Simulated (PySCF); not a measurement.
In(H)2(Me)(AsH3) (CH₈AsIn), SMILES [AsH3].[CH3][InH2] (of its parts, which are bonded in the computed structure), neutral, multiplicity 1. Atoms are numbered in the order given.

```xyz
11

In     0.3624     1.0676     0.0000
H      1.2540     1.0264     1.5124
H      1.2540     1.0264    -1.5124
C     -1.7603     1.6228     0.0000
H     -1.8405     2.7288     0.0000
H     -2.2736     1.2408    -0.9038
H     -2.2736     1.2408     0.9038
As    -0.0820    -1.8592     0.0000
H     -0.8474    -2.5546     1.1280
H     -0.8474    -2.5546    -1.1280
H      1.0857    -2.8472     0.0000
```
Charge 0, spin multiplicity 1.

The structure is a stationary point at PBE-D3(BJ)/def2-SVP. The structure was generated by enumeration; whether it is a known compound was not checked. The def2 effective core potentials stand for the cores of In; spin–orbit coupling is left out.

The numbers are results of PBE-D3(BJ)/def2-SVP (PySCF 2.14.0), not measurements.

Frequencies are harmonic and unscaled.

Computed harmonic wavenumbers and intensities:
```csv
mode,ν (cm⁻¹),IR (km/mol),moving atoms (share of kinetic energy)
1,51,0.0,H 95 %
2,53,0.1,"C 51 %, H 33 %"
3,67,0.0,H 99 %
4,99,3.6,"As 57 %, In 40 %"
5,137,0.0,H 98 %
6,204,2.6,H 88 %
7,308,28.5,H 95 %
8,352,1.0,H 97 %
9,465,70.2,"C 59 %, H 29 %, In 12 %"
10,479,115.2,"H 89 %, C 9 %"
11,586,121.1,H 97 %
12,671,134.1,"H 84 %, C 15 %"
13,703,58.6,"H 83 %, C 16 %"
14,884,95.8,H 97 %
15,978,6.4,H 99 %
16,978,8.4,H 99 %
17,1129,0.1,"H 83 %, C 17 %"
18,1385,0.6,H 95 %
19,1386,0.9,H 95 %
20,1680,297.5,H 99 %
21,1684,141.9,H 100 %
22,2167,106.4,H 99 %
23,2194,51.3,H 99 %
24,2196,51.5,H 99 %
25,2979,11.7,H 97 %
26,3082,5.4,"H 91 %, C 9 %"
27,3096,7.2,"H 90 %, C 10 %"
```
